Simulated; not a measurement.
Exchange energies: the exact (Fock) value of the Kohn-Sham orbitals and density-functional approximations, as 100 (|E| - |E exact|)/|E exact|, negative where the magnitude is too small. Species: In2+ [Kr] 4d10 5s1; Ne3+ [He] 2s2 2p3; Mc [Rn] 5f14 6d10 7s2 7p3. Method: non-relativistic Kohn-Sham, exchange-only PBE, spin-polarised, spherical densities, point nucleus; computed with a radial shooting solver on a logarithmic mesh with Libxc functionals. Every spin shell is full or empty, so the densities are truly spherical. Functionals are evaluated on that one density, not self-consistently.

functional	In2+	Ne3+	Mc
exact (hartree)	-153.319	-10.4744	-620.386
LDA	-4.90	-10.15	-3.26
B88	+0.02	-0.20	+0.01
PBE	-0.43	-0.88	-0.36
RPBE	-0.23	+0.11	-0.27
PW91	-0.01	-0.50	0.00
PW86	-0.18	+0.42	-0.54
OPTX	+1.22	-0.08	+2.27
APBE	+0.31	+0.43	+0.14
TPSS	-0.28	+0.24	-0.54
Tao-Mo	-0.80	+0.08	-0.85

Time and hardware: 3 timed runs behind this needed 0.13 to 0.53 s of wall time each, on one thread (processor not recorded).
